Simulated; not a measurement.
Reaction (formal exchange of groups at a B–In bond): `CB[BH][InH][NH2]` + ethanol → `CBBO` + `C[CH2][InH][NH2]`

Gas-phase electronic energies from the program, PBE0-D4/def2-TZVP geometries. CCSD(T)/CBS adds triple-zeta CCSD(T) − MP2 to the extrapolated MP2 energy (def2 sets, frozen cores). DFT in def2-TZVPP. B3LYP here is the variant with VWN-RPA as its local correlation; programs differ in this. HSE06 is defined as in plane-wave codes. Elements past krypton have def2 core potentials. For In outer-core shells are correlated without core-valence functions, which leaves a few kJ/mol of doubt a bond. Each species was taken in one conformer, which may not be the lowest.

```json
{"level": "r2SCANh-D4", "ΔE (kJ/mol)": "-150.3"}
{"level": "r2SCAN0-D4", "ΔE (kJ/mol)": "-152.4"}
{"level": "HSE06-D4", "ΔE (kJ/mol)": "-148.3"}
{"level": "B2PLYP", "ΔE (kJ/mol)": "-160.1"}
{"level": "B3LYP", "ΔE (kJ/mol)": "-153.8"}
{"level": "BHLYP", "ΔE (kJ/mol)": "-158.0"}
{"level": "CCSD(T)/def2-TZVPP", "ΔE (kJ/mol)": "-160.2"}
{"level": "HF/def2-QZVPP", "ΔE (kJ/mol)": "-160.1"}
```

Question: What does CCSD(T)/CBS give? (Estimate.)

Answer: Computed: -161.0 kJ/mol. The listed levels differ from it by 10.7, 8.6, 12.7, 0.9, 7.2, 3.0, 0.8, 0.9 kJ/mol.

Largest T1 diagnostic among the species: 0.016.

From r2SCAN to r2SCAN0 (25 % exact exchange), in def2-TZVPP and without D4, ΔE moves by −3.6 kJ/mol. At CCSD(T), def2-SVP lies −7.1 kJ/mol from the extrapolated value and def2-TZVPP +0.8 kJ/mol.

CCSD(T)/CBS has its own doubt, a few kJ/mol and more with outer-core shells, so smaller differences from it don't rank the levels.

Wall-clock times of runs on species here (9 to 13 atoms): PBE0-D4/def2-TZVPP single point (4 runs), 1.6 to 2.2 s each; r2SCANh-D4/def2-TZVPP single point (4 runs), 2.2 to 4 s each; PBE0-D4/def2-TZVP relaxation (4 runs), 13 to 55 s each; PBE0-D4/def2-TZVP vibrational analysis (4 runs), 63 s to 1.8 min each. They ran on 2 to 4 threads of various AMD EPYC, Arm Neoverse and Intel Xeon processors (where recorded). Some hosts were shared with other jobs. The program was a development build.
